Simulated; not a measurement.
Reactions of `[CH3][GeH]([CH3])[CH3]`.

Computed with an electronic-structure code on PBE0-D4/def2-TZVP structures; ΔE is electronic, products minus reactants. CCSD(T)/CBS is the MP2 limit (def2-TZVPP, def2-QZVPP) plus CCSD(T) − MP2 in def2-TZVPP, frozen cores. This one scheme is used for every species, atoms too. DFT in def2-TZVPP. No spin–orbit coupling; open shells (•) take unrestricted orbitals. For Br, Ge outer-core shells are correlated without core-valence functions, so the limit isn't a true one: a few kJ/mol of doubt a bond, and 10 to 20 or more in all where bonds break to atoms. Scalar relativity is left out up to krypton. One conformer a species, not always the lowest.

```json
{"reaction": "`[CH3][GeH]([CH3])[CH3]` + `NB(Br)Br` → `[CH3][Ge]([CH3])([CH3])[Br]` + `NBBr`", "HF/CBS(def2) (eV)": "-0.59", "ωB97X-V (eV)": "-0.45", "CCSD(T)/CBS(def2) (eV)": "-0.43"}
{"reaction": "`[CH3][GeH]([CH3])[CH3]` → `[CH3][GeH2][CH3]` + `[CH2]` (triplet)", "HF/CBS(def2) (eV)": "3.25", "ωB97X-V (eV)": "4.93", "CCSD(T)/CBS(def2) (eV)": "4.85"}
{"reaction": "`[CH3][GeH]([CH3])[CH3]` → `[CH2][GeH]([CH3])[CH3]`• + H•", "HF/CBS(def2) (eV)": "3.56", "ωB97X-V (eV)": "4.73", "CCSD(T)/CBS(def2) (eV)": "4.77"}
{"reaction": "`[CH3][GeH]([CH3])[CH3]` → `C[CH](C)[GeH3]`", "HF/CBS(def2) (eV)": "0.73", "ωB97X-V (eV)": "0.72", "CCSD(T)/CBS(def2) (eV)": "0.74"}
{"reaction": "`[CH3][GeH]([CH3])[CH3]` + HBr → `[CH3][GeH]([CH3])[Br]` + CH₄", "HF/CBS(def2) (eV)": "-1.36", "ωB97X-V (eV)": "-1.22", "CCSD(T)/CBS(def2) (eV)": "-1.19"}
{"reaction": "`[CH3][GeH]([CH3])[CH3]` → ethane + `[CH3][GeH]`", "HF/CBS(def2) (eV)": "1.56", "ωB97X-V (eV)": "1.97", "CCSD(T)/CBS(def2) (eV)": "1.95"}
```

Largest T1 diagnostic: 0.011, for `[CH3][GeH]`.

Wall-clock times of runs on species here (2 to 14 atoms): PBE0-D4/def2-TZVPP single point (13 runs), 0.25 to 23 s each on 2 to 4 threads, plus one NVIDIA H100 GPU for 2 of the runs; PBE0-D4/def2-TZVP vibrational analysis (12 runs), 1.7 s to 12 min each on 2 to 4 threads, plus one NVIDIA H100 GPU for 2 of the runs. They ran on various AMD EPYC and Intel Xeon processors (where recorded). Some hosts and some GPUs were shared, so the times are rough. The program was a development build.
